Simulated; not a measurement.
Start from `[CH3][Al]([NH2])[OH]` and change one element to get `CB(N)O`.

PBE0-D4/def2-TZVP geometries, multiplicity 1. Each molecule was computed in one conformer, which needn't be the lowest.

| property | `[CH3][Al]([NH2])[OH]` |
| --- | --- |
| LUMO energy (PBE/def2-TZVPP) / eV | -0.66 |
| LUMO energy (ωB97M-V/def2-TZVPP) / eV | 1.56 |
| HOMO–LUMO gap (ωB97M-V/def2-TZVPP) / eV | 11.25 |
| size of the dipole moment (PBE/def2-TZVPP) / D | 1.77 |
| size of the dipole moment (B3LYP/def2-TZVPP) / D | 1.82 |
| size of the dipole moment (ωB97M-V/def2-TZVPP) / D | 1.82 |

What does the change do to each property? (Estimate.)

The calculation gave: 
```csv
property,`CB(N)O`,shift
LUMO energy (PBE/def2-TZVPP) / eV,-0.02,0.64
LUMO energy (ωB97M-V/def2-TZVPP) / eV,2.03,0.47
HOMO–LUMO gap (ωB97M-V/def2-TZVPP) / eV,12.02,0.77
size of the dipole moment (PBE/def2-TZVPP) / D,0.79,-0.98
size of the dipole moment (B3LYP/def2-TZVPP) / D,0.86,-0.96
size of the dipole moment (ωB97M-V/def2-TZVPP) / D,0.86,-0.96
```

With PBE0 the HOMO falls by 0.31 eV and the LUMO rises by 0.63 eV, so the gap widens by about 0.94 eV. PBE moves the HOMO by -0.28 eV and ωB97M-V by -0.29 eV. Dipoles are sizes alone; their direction can turn.

B3LYP here is the variant with VWN-RPA as its local correlation; programs differ in this.

Positive LUMOs are unbound, so they and the gaps depend on the basis.

Wall times of runs on species here (10 atoms): PBE0-D4/def2-TZVPP single point (2 runs), 2.5 to 2.8 s each; B97M-V/def2-TZVPP single point (2 runs), 6.5 to 7 s each; wB97M-V/def2-TZVPP single point (2 runs), 9 to 11 s each; PBE0-D4/def2-TZVP relaxation (2 runs), 21 to 46 s each; PBE0-D4/def2-TZVP vibrational analysis (2 runs), 2.2 to 2.7 min each. They ran on 2 threads (processor not recorded). The program was a development build.
